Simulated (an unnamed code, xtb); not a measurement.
One start, two levels: C2H10Ge2, drawn as [CH3][GeH2][GeH2][CH3].

```xyz
14

Ge     0.5648    -1.0389     0.1792
Ge    -0.5648     1.0389    -0.1792
C      0.1380     1.8797    -1.7846
C     -0.1380    -1.8798     1.7845
H      2.0826    -0.7776     0.3532
H      0.3317    -1.9696    -1.0378
H     -2.0825     0.7777    -0.3531
H     -0.3317     1.9696     1.0378
H      1.2249     2.0627    -1.6593
H     -0.0268     1.2105    -2.6537
H     -0.3831     2.8441    -1.9550
H      0.0268    -1.2105     2.6537
H      0.3831    -2.8441     1.9550
H     -1.2249    -2.0627     1.6593
```
Charge 0, spin multiplicity 1.

With GFN2-xTB (xtb) the first stationary point (very flat minimum (lowest mode 11 cm⁻¹; its symmetry is not resolved)) lies 4.33 kcal/mol below the start; the intended bonds are there; point group C2h.

**Question.** What does B3LYP (VWN5)/def2-TZVP, restricted in the unnamed code give from the same start?

**Answer.** The same connectivity: the first stationary point (minimum) lies 2.39 kcal/mol below the start; the intended bonds are there; point group C2h.
Bonds (Å): Ge1–Ge2 2.450, Ge1–C4 1.976, Ge1–H5 1.547, Ge1–H6 1.547, Ge2–C3 1.976, Ge2–H7 1.547, Ge2–H8 1.547, C3–H9 1.090, C3–H10 1.090, C3–H11 1.090, C4–H12 1.090, C4–H13 1.090, C4–H14 1.090; angles (°): Ge2–Ge1–C4 112.5, Ge2–Ge1–H5 109.5, Ge2–Ge1–H6 109.5, C4–Ge1–H5 109.1, C4–Ge1–H6 109.1, H5–Ge1–H6 106.9, Ge1–Ge2–C3 112.5, Ge1–Ge2–H7 109.5, Ge1–Ge2–H8 109.5, C3–Ge2–H7 109.1, C3–Ge2–H8 109.1, H7–Ge2–H8 106.9, Ge2–C3–H9 110.3, Ge2–C3–H10 110.3 (the first ones only). B3LYP (VWN5): Another start of this set ends 0.29 kcal/mol lower at this level ([CH3][GeH]([CH3])[GeH3]; Cs). Bonds are judged by distance (1.2 times the sum of covalent radii, 1.32 for bridging hydrogen, 1.5 where pieces are held stiffly; atoms across a flat four-ring of two O, N, S or halogen bridges, and doubly bridged s-block atoms, are not joined).
